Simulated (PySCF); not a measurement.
**Radial density of Cm⁸⁹⁺ (curium, charge +89)**

MN15, [He] 2s2 2p3, high-spin 4S determinant. Computed with PySCF 2.14 in an even-tempered Gaussian basis (17 s from 82 bohr⁻², ratio 2.2; 10 p from 110 bohr⁻², ratio 2.2; 5 d from 390 bohr⁻², ratio 2.4; 5 f from 580 bohr⁻², ratio 2.4; 4 g from 870 bohr⁻², ratio 2.4), with the non-relativistic Hamiltonian (point nucleus).

```tsv
r (bohr)	4πr²ρ (e/bohr)	4πr²(ρα − ρβ)
0.000258	0.5013	-0.0005
0.000434	1.370	-0.0014
0.000730	3.660	-0.0034
0.00123	9.397	-0.0072
0.00206	22.58	-0.0061
0.00347	48.59	0.0598
0.00584	86.89	0.5689
0.00982	114.8	3.3298
0.0165	97.30	14.2604
0.0278	70.99	39.5916
0.0467	87.30	53.2755
0.0786	45.11	22.1341
0.132	2.919	1.2531
0.222	0.007139	0.0024
```

A non-relativistic calculation at this Z misses sizeable relativistic shifts. Spin-orbit coupling, which splits the p, d and f shells strongly at this Z, is absent. Spin-orbit coupling is strong in this species (close to jj coupling), so the high-spin LS determinant is a model state, not a physical level.

(1) Where is the radial spin density 4πr²(ρα − ρβ) most negative, and why is it negative at all?

Answers

(1) Around r = 0.00123 bohr, down to -0.0072 e/bohr: exchange with the open shell polarises the paired shells in an unrestricted calculation.
